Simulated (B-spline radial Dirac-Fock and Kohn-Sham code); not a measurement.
**Compton profile of Cm²⁰⁺**

System: curium as Cm²⁰⁺, 1s2 2s2 2p6 3s2 3p6 3d10 4s2 4p6 4d10 4f14 5s2 5p6 5d8.

Method: the impulse approximation on configuration-average Dirac-Fock orbitals. Computed with an atomic code on a B-spline grid. pz is in atomic units of momentum; subshell profiles are per electron, for a selection of subshells; open shells are spread over both j values by their weights.

```
  pz  J total   J 4p3/2   J 4d3/2   J 4f5/2   J 5d5/2
   0    4.727    0.0744    0.0547    0.0431     0.120
0.29    4.717    0.0744    0.0547    0.0431     0.120
0.41    4.708    0.0744    0.0547    0.0431     0.120
0.58    4.688    0.0744    0.0547    0.0431     0.120
0.82    4.647    0.0744    0.0547    0.0431     0.120
 1.2    4.550    0.0742    0.0547    0.0431     0.119
 1.7    4.351    0.0735    0.0547    0.0431     0.117
 2.4    3.942    0.0713    0.0546    0.0431     0.105
 3.4    3.227    0.0643    0.0537    0.0430    0.0705
 4.8    2.442    0.0478    0.0497    0.0421    0.0241
 6.8    1.845    0.0230    0.0372    0.0377   0.00711
 9.6    1.219   0.00720    0.0169    0.0263   0.00572
  14   0.6464   0.00548   0.00343    0.0108   0.00118
  19   0.3654   0.00280   0.00224   0.00322  0.000512
  28   0.1585  0.000444   0.00142  0.000364  0.000335
  39  0.06999  0.000365  0.000405  3.32e-05  9.02e-05
  56  0.02628  0.000159  5.34e-05  1.55e-06  1.04e-05
  79  0.01019  3.53e-05  5.19e-06    < 1e-6    < 1e-6
```

J(0) = 4.727. The 5p3/2 subshell gives the largest part, 12 %.

Mean momentum ⟨p⟩ by subshell (a.u.): 1s1/2 121, 2s1/2 43.0, 2p1/2 55.5, 2p3/2 43.5, 3s1/2 21.1, 3p1/2 25.1, 3p3/2 21.5, 3d3/2 25.8, 3d5/2 24.8, 4s1/2 11.4, 4p1/2 12.8, 4p3/2 11.3, 4d3/2 12.8, 4d5/2 12.4, 4f5/2 13.6, 4f7/2 13.4, 5s1/2 6.00, 5p1/2 6.51, 5p3/2 5.92, 5d3/2 6.29, 5d5/2 6.12.
